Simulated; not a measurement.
Q: Coulomb parameter of the 5d shell of the platinum ion Pt+ in the model configuration [Xe] 4f14 5d8 6s1, as a second difference U = [E(n + 0.5) + E(n - 0.5) - 2 E(n)] / (0.5)^2 with all orbitals relaxed. "Bare": the charge of the atom changes with n. "Screened": the 6s shell takes up the change at fixed total charge, which measures U(5d,5d) + U(6s,6s) - 2 U(5d,6s). All-electron calculation, scalar-relativistic Kohn-Sham, r2SCAN, spin-unpolarised, spherical densities, finite nucleus; meta-GGA in the generalised Kohn-Sham scheme; Fermi nuclear charge, rms radius 5.427 fm. Program: a radial shooting solver on a logarithmic mesh with Libxc functionals. Estimate both.

A: U(bare) = 11.274 eV, U(screened by 6s) = 0.980 eV, against the Slater integral F0(5d,5d) = 15.563 eV with frozen orbitals.

Run times: 5 timed runs behind this needed 0.14 to 0.16 s of wall time each (median 0.15 s), on one thread (processor not recorded).
